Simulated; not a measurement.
Q: These are the eigenvalues of the occupied orbitals of an atom or ion with whole-number occupations (hartree). All-electron calculation, Dirac Kohn-Sham, exchange-only PBE, spin-unpolarised, spherical densities, finite nucleus; Fermi nuclear charge, rms radius of each element as measured or else 0.836 A^(1/3) + 0.57 fm. Program: a radial shooting solver on a logarithmic mesh with Libxc functionals.

| orbital | eigenvalue |
|---|---|
| 1s1/2 | -4969.020 |
| 2s1/2 | -954.2401 |
| 2p1/2 | -923.6132 |
| 2p3/2 | -730.1083 |
| 3s1/2 | -248.6258 |
| 3p1/2 | -234.3441 |
| 3p3/2 | -189.0247 |
| 3d3/2 | -166.4152 |
| 3d5/2 | -157.5740 |
| 4s1/2 | -68.49887 |
| 4p1/2 | -61.87740 |
| 4p3/2 | -49.68120 |
| 4d3/2 | -39.17352 |
| 4d5/2 | -36.98391 |
| 4f5/2 | -23.14716 |
| 4f7/2 | -22.54649 |
| 5s1/2 | -18.59552 |
| 5p1/2 | -15.88286 |
| 5p3/2 | -12.74725 |
| 5d3/2 | -8.73633 |
| 5d5/2 | -8.25875 |
| 6s1/2 | -5.47315 |
| 6p1/2 | -4.57120 |
| 6p3/2 | -3.90890 |
| 5f5/2 | -3.78329 |

Which element is it, and in what charge state? The configuration may be excited. Open shells, if any, fill j = l - 1/2 first.

A: Z = 98, californium, charge +7: Cf7+ in [Rn] 5f5. The list shows which subshells hold electrons but not how many an open one holds; the 1s level, -4969 hartree, gives Z - s = 99.7 by -(Z - s)^2/2, which with screening and relativity narrows Z to a few neighbours, and the depths of the outer levels then fix element, charge and occupations together.

The run behind this took 0.19 s of wall time on one thread (processor not recorded).
